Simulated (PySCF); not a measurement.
# MSi anions for M along the halogens

PBE0 with double-zeta basis sets in PySCF, for the lowest determinant that a PBE0 search found; no spin–orbit coupling. De refers to high-spin ground-configuration atoms (the charge goes to the atom of lower measured ionisation energy or higher electron affinity, which is not always the lowest computed limit). A positive dipole points towards Si; it is taken about the centre of mass and depends on that origin.

| M | basis | charged atom | state (unpaired electrons) | Re (Å) | ωe (cm⁻¹) | De (eV) | μ (D) |
| --- | --- | --- | --- | --- | --- | --- | --- |
| F | aug-cc-pV(D+d)Z/aug-cc-pVDZ | F− | triplet (π ↑↑) | 1.726 | 635 | 3.55 | -2.21 |
| Cl | aug-cc-pV(D+d)Z | Cl− | triplet (π ↑↑) | 2.256 | 364 | 2.12 | -2.68 |
| I | def2-SVPD | I− | triplet (π ↑↑) | 2.676 | 239 | 1.56 | -4.44 |
| At | def2-SVPD | At− | triplet (π ↑↑) | 2.783 | 220 | n/a | -5.26 |

The shortest bond is that of SiF⁻ (1.726 Å), the longest that of SiAt⁻ (2.783 Å).

The rows differ in basis set, which adds steps of its own.

Down a group the atoms grow and get heavier, so bonds lengthen and wavenumbers fall; this series shows no clear exception.

Spin–orbit coupling is left out, which matters for elements this heavy, above all for dissociation energies. For an ion De counts to the pair picked by the measured ionisation energies or electron affinities, which need not be the lowest pair at this level. The highest Kohn–Sham level is positive in some of these anions. Much of that is self-interaction error, but it also means that the finite basis helps to hold the extra electron. States were picked by a PBE0 search and need not be the measured ground states.
